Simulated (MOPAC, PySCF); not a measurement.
C₅H₁₄O₃Sn, SMILES `[O](C)[Sn]([O]C)([O]C)[CH2]C`, neutral singlet in the gas phase. 

Cartesian coordinates (Å):
SMILES: C[CH2][Sn]([O]C)([O]C)[O]C
```xyz
23

C      2.7718    -0.9793    -1.1711
C      1.5663    -1.7867    -0.7104
Sn    -0.0442    -0.5472    -0.0598
O     -0.0346     0.1087     1.8148
C      0.6983     1.2408     2.1889
O     -0.0206     1.0916    -1.1811
C     -1.1341     1.9336    -1.2678
O     -1.7973    -1.4425    -0.1905
C     -2.9070    -1.0101     0.5509
H      3.2119    -0.3929    -0.3499
H      2.5074    -0.2732    -1.9720
H      3.5610    -1.6453    -1.5555
H      1.8058    -2.4595     0.1269
H      1.1483    -2.4072    -1.5182
H      1.7573     1.0016     2.4111
H      0.6948     2.0385     1.4218
H      0.2598     1.6636     3.1096
H     -0.8905     2.7776    -1.9361
H     -1.4288     2.3646    -0.2902
H     -2.0242     1.4268    -1.6883
H     -3.6099    -1.8541     0.6588
H     -3.4506    -0.1894     0.0438
H     -2.6408    -0.6600     1.5645
```
Charge 0, multiplicity 1.

All levels are single points at this geometry (PBE0-D4/def2-SVP); Pople sets use spherical d functions. Orbital energies aren't observables, and empty levels follow the basis.

```
level                                     HOMO (eV)  LUMO (eV)  gap (eV)  dipole (D)  vertical IE, Delta-SCF (eV)
----------------------------------------  ---------  ---------  --------  ----------  ---------------------------
PBE0-D4/def2-TZVP in PySCF                    -7.46      -0.76      6.69        1.49                         9.10
B3LYP/6-311+G** (LANL2DZ on Sn) in PySCF      -7.32      -1.06      6.26        1.44                            –
B3LYP/LANL2DZ in PySCF                        -7.03      -0.77      6.26        1.32                            –
HF/6-31G* (LANL2DZ on Sn) in PySCF           -11.06       3.62     14.68        1.41                            –
PM6 in MOPAC                                 -10.03      -0.35      9.68        1.21                            –
PM7 in MOPAC                                  -9.73       1.11     10.84        1.19                            –
```
